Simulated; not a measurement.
Results of a calculation; reference values are marked as such.
Numerical settings for the berkelium ion Bk+, [Rn] 5f9 7s1. Code: a radial shooting solver on a logarithmic mesh with Libxc functionals. Model: non-relativistic Kohn-Sham, r2SCAN, spin-polarised, spherical densities, point nucleus; open shells are filled with parallel spins first (spin-orbit coupling, left out, can overturn this in heavy ions); meta-GGA in the generalised Kohn-Sham scheme; relativity is left out, which matters for an element this heavy. The defaults (mesh step 0.008 in ln r, mesh end at 40 bohr or more with all orbitals vanishing there, Anderson mixing 0.5 over 9 steps, residual threshold near 1e-9 with the energy settled to 1e-9 hartree or 1e-11 of itself, here a cap of 51 iterations) give E = -29105.052 hartree and 7s at -8.154 eV in 12 iterations. Run on one thread of a shared host, so times are rough (Arm Neoverse V2): 0.25 s of CPU time, 0.25 s wall, 12 iterations on 2686 mesh points. One setting is changed at a time: mesh step in ln r 0.08; mesh step in ln r 0.02; mesh step in ln r 0.005; mesh end (bohr) 8; mesh end (bohr) 2; residual threshold 1e-13; residual threshold 0.1; mixing 1; linear mixing, mixing 0.5; linear mixing, mixing 0.05; mixing history 20; iteration cap 5. Which runs fail to converge, and which converge to a wrong energy?

Answer. Not converged within the cap: mesh step in ln r 0.08; linear mixing, mixing 0.05; iteration cap 5. Settled on a wrong energy, with an occupied level pushed above zero by the early mesh end: mesh end (bohr) 2 (+23.3 hartree). Apart from these: settings that end as converged yet miss the energy by more than 1 mhartree: mesh end (bohr) 8 (+0.00765 hartree).
